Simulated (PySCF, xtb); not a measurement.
C3H9NSi, SMILES [SiH2](/C=N/C)C. The values are those of a single conformer.

Harmonic wavenumbers (cm⁻¹) from GFN2-xTB run with xtb at its own minimum, in rising order: 51, 101, 103, 183, 200, 266, 417, 455, 574, 669, 729, 781, 809, 828, 852, 865, 1036, 1079, 1132, 1321, 1369, 1387, 1458, 1471, 1477, 1478, 1719, 2188, 2204, 2750, 2866, 2980, 2996, 3040, 3043, 3046.

### Question
What does r2SCAN-D4/def2-SVP (PySCF 2.14.0) give at its own minimum? (The exact figures need the calculation; the answer reports its results.)

### Answer
55, 123, 134, 193, 228, 298, 418, 477, 648, 679, 695, 795, 873, 903, 924, 950, 1016, 1122, 1140, 1254, 1327, 1398, 1422, 1426, 1445, 1458, 1703, 2193, 2198, 2887, 2958, 3045, 3082, 3107, 3155, 3156. Paired by order, the mean absolute difference is 44 cm⁻¹ and the zero-point energies are 68.5 and 69.9 kcal/mol.
